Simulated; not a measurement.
Polarisabilities and homonuclear dispersion coefficients (atomic units). Calculated with a radial shooting solver on a logarithmic mesh with Libxc functionals: scalar-relativistic Kohn-Sham, LDA (Slater exchange, VWN5 correlation), spin-unpolarised, spherical densities, finite nucleus; Fermi nuclear charge, rms radius of each element as measured or else 0.836 A^(1/3) + 0.57 fm. Response by self-consistent Sternheimer equations with the Hartree and adiabatic LDA kernel, the relativistic mass of each level held fixed and spin-orbit coupling left out. For heavy and open-shell atoms this level of theory can miss by tens of per cent. "Uncoupled" leaves out the induced potential. Quadrupole and octupole values are given only where no p, d or f shell is open.

species       configuration  alpha1 (bohr^3)  alpha1, uncoupled  alpha2 (bohr^5)  alpha3 (bohr^7)       C6      C8  recommended alpha1
Tl2+     [Xe] 4f14 5d10 6s1            11.57              20.55            42.89            316.7    75.36    1421                   -
Br        [Ar] 3d10 4s2 4p5            22.27              33.73                -                -    180.2       -            21 +/- 1
Np+        [Rn] 5f4 6d1 7s1            66.94              115.9                -                -        -       -                   -
Rn                     [Rn]            35.61              60.11            305.0             5695    440.1   19480            35 +/- 2
Li+                    [He]           0.2149             0.2297           0.1429           0.2337  0.09109  0.3326                   -
Os+       [Xe] 4f14 5d6 6s1            27.03              48.78                -                -    225.4       -                   -
Ho            [Xe] 4f11 6s2            139.8              266.3                -                -     1994       -          165 +/- 10
Rb+                    [Kr]            9.458              14.83            38.40            334.8    57.56    1277                   -
Li                 [He] 2s1            146.2              185.2             2098            64120     1186  108100  164.113 +/- 0.0005

Recommended values: Schwerdtfeger and Nagle, table of static dipole polarisabilities (2023 update), measured or computed.

Beside tabulated values, note that spin-unpolarised runs miss the spin-polarisation part of the exchange energy of open shells.

Run times: 9 timed runs behind this took 0.09 to 7.2 s of wall time each (median 1.4 s), on one thread (processor not recorded).
